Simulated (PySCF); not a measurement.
Orbital picture of AcB

r²SCAN at R = 2.455 Å; Ac ANO-RCC-VDZP, B ANO-RCC-VDZP; spin-free X2C with a Gaussian nucleus (PySCF 2.14). State: quintet, about 0.1 electrons in the 5f shell (Mulliken). Only the outer orbitals are listed, counted within each symmetry.

| spin | orbital | occ. | ε (eV) | on Ac (%) | main shells (%) |
| --- | --- | --- | --- | --- | --- |
| α | 16σ | 1 | -20.82 | 95 | 95 Ac p |
| α | 9π | 1 | -20.78 | 100 | 100 Ac p |
| α | 9π | 1 | -20.78 | 100 | 100 Ac p |
| α | 17σ | 1 | -9.23 | 23 | 77 B s, 10 Ac d, 8 Ac s |
| α | 18σ | 1 | -4.28 | 69 | 58 Ac s, 27 B p, 10 Ac p |
| α | 10π | 1 | -4.08 | 49 | 51 B p, 45 Ac d |
| α | 10π | 1 | -4.08 | 49 | 51 B p, 45 Ac d |
| α | 19σ | 1 | -3.60 | 68 | 45 Ac d, 30 B p, 22 Ac s |
| α | 5δ | 0 | -2.48 | 100 | 100 Ac d |
| α | 5δ | 0 | -2.48 | 100 | 100 Ac d |
| α | 11π | 0 | -1.76 | 91 | 66 Ac p, 24 Ac d, 9 B p |
| β | 9π | 1 | -20.39 | 100 | 100 Ac p |
| β | 9π | 1 | -20.39 | 100 | 100 Ac p |
| β | 16σ | 1 | -19.99 | 96 | 96 Ac p |
| β | 17σ | 1 | -6.64 | 27 | 71 B s, 13 Ac d, 9 Ac s |
| β | 10π | 0 | -1.85 | 57 | 56 Ac d, 42 B p |
| β | 10π | 0 | -1.85 | 57 | 56 Ac d, 42 B p |
| β | 18σ | 0 | -1.83 | 95 | 75 Ac s, 11 Ac p, 9 Ac d |

Which are the highest filled and the lowest empty level, where do they sit, and how wide is the gap?

Highest filled α 19σ at -3.60 eV (in %: 45 Ac d, 30 B p, 22 Ac s); lowest empty α 5δ at -2.48 eV (in %: 100 Ac d); the gap at r²SCAN is 1.12 eV.

The bond order (Mayer) is 2.09, the ⟨S²⟩ is 6.005 and the charge on Ac (Mulliken, basis-dependent) is 0.26. The charge on Ac (Löwdin, basis-dependent) is 0.16 and the dipole moment (positive dipole means Ac(−)B(+)) is -5.02 D.

Spin–orbit coupling is left out, which matters for elements this heavy, above all for dissociation energies. The state is the lowest single determinant that the PBE0 search found; with open d or f shells the true ground state can be another one.
